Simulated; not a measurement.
Question: Species: Fl. Configuration: [Rn] 5f14 6d10 7s2 7p2 (a chosen configuration; the ground configuration is not known). Method: scalar-relativistic Kohn-Sham, PBEsol, spin-unpolarised, spherical densities, finite nucleus; Fermi nuclear charge, rms radius 6.1 fm (estimated from 0.836 A^(1/3) + 0.57 fm); computed with a radial shooting solver on a logarithmic mesh with Libxc functionals. Some entries of the table are withheld. Estimate them.

orbital  occ.  eigenvalue (eV)  <r^2> (bohr^2)  <r> (bohr)
1s          2        -201764.7       0.0001318    0.009471
2s          2        -41449.06        0.001912         (1)
2p          6        -30728.92        0.002035     0.04060
3s          2        -11159.60         0.01250      0.1042
3p          6        -8307.589         0.01526      0.1145
3d         10        -6640.045         0.01310      0.1059
4s          2        -3217.465         0.05578      0.2222
4p          6              (2)         0.07161      0.2511
4d         10        -1661.808         0.07735         (3)
4f         14        -1082.322         0.06957      0.2458
5s          2        -850.9094          0.2135      0.4370
5p          6        -542.3320          0.2898      0.5083
5d         10        -309.9014          0.3702      0.5720
6s          2        -162.5375          0.8669         (4)
5f         14         -98.4330          0.5240      0.6726
6p          6         -77.5974           1.366       1.105
6d         10         -17.1929           2.746       1.545
7s          2         -15.5299           5.285       2.166
7p          2          -3.2432           14.92       3.581

Answer: 
(1) 2s <r> (bohr): 0.03980
(2) 4p eigenvalue (eV): -2295.509
(3) 4d <r> (bohr): 0.2595
(4) 6s <r> (bohr): 0.8825

Timing: the run behind this took 0.27 s of wall time on one thread (processor not recorded).
